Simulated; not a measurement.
The numbers below are computed, except where a source is named.
Species: Pb I. Configuration: [Xe] 4f14 5d9 6s2 6p3 (not the ground configuration). Level of theory: scalar-relativistic Kohn-Sham, SCAN, spin-unpolarised, spherical densities, finite nucleus; meta-GGA in the generalised Kohn-Sham scheme; Fermi nuclear charge, rms radius 5.5012 fm (a radial shooting solver on a logarithmic mesh with Libxc functionals).

X-ray form factor f0, the Fourier transform of the density (f0(0) = 82):

sin(theta)/lambda (1/angstrom),f0 (electrons)
0.05,80.659
0.1,77.343
0.15,73.280
0.2,69.180
0.25,65.262
0.3,61.561
0.4,54.834
0.5,49.032
0.6,44.101
0.8,36.265
1,30.183
1.25,24.251
1.5,19.987
2,15.241

The run behind this took 0.13 s of wall time on one thread (processor not recorded).
